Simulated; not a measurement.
Results of a calculation; reference values are marked as such.
Question: The mean radii <r> (bohr) of the occupied orbitals of an atom or ion are listed with their occupations. Level of theory: Dirac Kohn-Sham, PBE, spin-unpolarised, spherical densities, finite nucleus; Fermi nuclear charge, rms radius of each element as measured or else 0.836 A^(1/3) + 0.57 fm (a radial shooting solver on a logarithmic mesh with Libxc functionals).

orbital  occ.      <r>
1s1/2       2  0.01388
2s1/2       2  0.05697
2p1/2       2  0.04615
2p3/2       4  0.05595
3s1/2       2   0.1403
3p1/2       2   0.1307
3p3/2       2   0.1456

Name the element and its charge. Open shells, if any, fill j = l - 1/2 first.

Answer: Z = 91, protactinium, charge +75: Pa75+ in [Ne] 3s2 3p4. The 1s radius gives Z: for a bare nucleus <r> = (2 gamma + 1)/(2Z) with gamma = sqrt(1 - (Z/c)^2), 0.01371 bohr for Z = 91, and screening makes it slightly larger (0.01388 here). The occupations add up to 16, and the charge is Z minus that.

Timing: the calculation behind this needed 0.06 s on one thread (processor not recorded).
